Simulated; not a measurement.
SnCl(OMe)3 (C3H9ClO3Sn). Total charge 0; singlet. Geometry PBE0-D4/def2-SVP; atoms count from 1.

```xyz
17

Sn    0.015   -0.013    0.003
Cl    1.376   -1.133    1.551
O     1.123    1.204   -1.059
C     2.310    0.758   -1.669
H     2.992    0.252   -0.961
H     2.835    1.642   -2.066
H     2.116    0.072   -2.513
O    -1.353    1.003    0.971
C    -1.001    1.860    2.031
H    -0.382    1.360    2.798
H    -1.932    2.193    2.516
H    -0.460    2.758    1.682
O    -0.846   -1.328   -1.168
C    -1.549   -2.421   -0.626
H    -0.941   -3.009    0.086
H    -1.826   -3.086   -1.459
H    -2.478   -2.112   -0.115
```

In the def2 sets Sn takes a core potential; there is no spin–orbit coupling.

Q: Estimate the Mulliken populations from the PBE0/def2-TZVP orbitals of the program.

A: 
```
atom  charge (e)
 Sn1        1.34
 Cl2       -0.36
  O3       -0.50
  C4       -0.21
  H5        0.12
  H6        0.13
  H7        0.13
  O8       -0.50
  C9       -0.21
 H10        0.12
 H11        0.13
 H12        0.13
 O13       -0.50
 C14       -0.21
 H15        0.12
 H16        0.13
 H17        0.13
```
Mulliken values depend strongly on the basis.

Q: And the Mayer bond orders between heavy atoms (over 0.3)?

A: Sn1–Cl2 0.93 (2.35 Å); Sn1–O3 0.91 (1.96 Å); Sn1–O8 0.91 (1.96 Å); Sn1–O13 0.91 (1.96 Å); O3–C4 0.98 (1.41 Å); O8–C9 0.98 (1.41 Å); O13–C14 0.98 (1.41 Å).
